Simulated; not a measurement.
Consider the redistribution: `F[SiH](F)[SiH2]Cl` + `[F][Al]1[NH]C[S]1` → `F[Si](F)(F)[SiH2]Cl` + `C1[NH][AlH][S]1`.

Calculated with an electronic-structure code (gas phase, PBE0-D4/def2-TZVP geometries, no zero-point term in ΔE). CCSD(T)/CBS adds triple-zeta CCSD(T) − MP2 to the extrapolated MP2 energy (def2 sets, frozen cores). DFT in def2-TZVPP. B3LYP here is the variant with VWN-RPA as its local correlation; programs differ in this. Each species was taken in one conformer, which may not be the lowest.

`F[SiH](F)[SiH2]Cl`:

```xyz
8

F     2.208   -0.049   -0.360
Si    0.975    0.312    0.579
F     1.037    1.878    0.861
Si   -1.023   -0.188   -0.547
Cl   -1.102   -2.237   -0.737
H     1.165   -0.393    1.866
H    -2.200    0.256    0.238
H    -1.060    0.421   -1.899
```

`[F][Al]1[NH]C[S]1`:

```xyz
8

F     0.488    3.012    0.152
Al    0.028    1.441    0.106
N     0.826   -0.100   -0.141
C    -0.362   -0.932   -0.013
S    -1.758    0.253    0.302
H     1.698   -0.567   -0.317
H    -0.602   -1.486   -0.925
H    -0.318   -1.621    0.836
```

`F[Si](F)(F)[SiH2]Cl`:

```xyz
8

F    -1.894    0.587    1.071
Si   -1.027   -0.462    0.270
F    -0.822   -1.719    1.202
F    -1.883   -0.930   -0.974
Si    1.011    0.446   -0.415
Cl    2.040    1.013    1.267
H     1.799   -0.570   -1.151
H     0.777    1.634   -1.269
```

`C1[NH][AlH][S]1`:

```xyz
8

C    -0.756    0.279   -0.592
N    -0.372   -0.313    0.678
Al    1.378   -0.226    0.472
S     0.847    0.663   -1.439
H    -1.311    1.216   -0.486
H    -1.320   -0.403   -1.237
H    -1.116   -0.594    1.293
H     2.650   -0.622    1.309
```

Task: Is it downhill or uphill in electronic energy at CCSD(T)/CBS, and by how much? (An estimate is asked.)

Result: The calculation gave: Uphill: ΔE = +19.6 kJ/mol.

Task: What do these levels give: PBE0-D4, BHLYP-D4, CAM-B3LYP-D4, B3LYP, CAM-B3LYP, SCS-MP2/def2-TZVPP? (An estimate is asked.)

Result: The calculation gave: PBE0-D4 17.6, BHLYP-D4 17.0, CAM-B3LYP-D4 17.7, B3LYP 21.5, CAM-B3LYP 19.0, SCS-MP2/def2-TZVPP 21.8 kJ/mol.

Largest T1 diagnostic among the species: 0.013.

At CCSD(T), def2-SVP lies +14.5 kJ/mol from the extrapolated value and def2-TZVPP −0.4 kJ/mol. From BLYP to BHLYP (50 % exact exchange), in def2-TZVPP and without D4, ΔE moves by −4.7 kJ/mol.

Wall-clock times of runs on species here (8 atoms): BHLYP-D4/def2-TZVPP single point (4 runs), 1.1 to 4.1 s each; PBE0-D4/def2-TZVPP single point (4 runs), 1.1 to 4 s each; CAM-B3LYP-D4/def2-TZVPP single point (4 runs), 1.6 to 4.2 s each; B3LYP-D4/def2-TZVPP single point (4 runs), 1.7 to 6 s each; CCSD(T)/def2-TZVPP single point (4 runs), 9.5 s to 3.8 min each; PBE0-D4/def2-TZVP vibrational analysis (4 runs), 44 s to 2.7 min each. They ran on 2 to 4 threads of Arm Neoverse V1 or Arm Neoverse V2 (where recorded). Some hosts were shared, so the times are rough. The program was a development build.
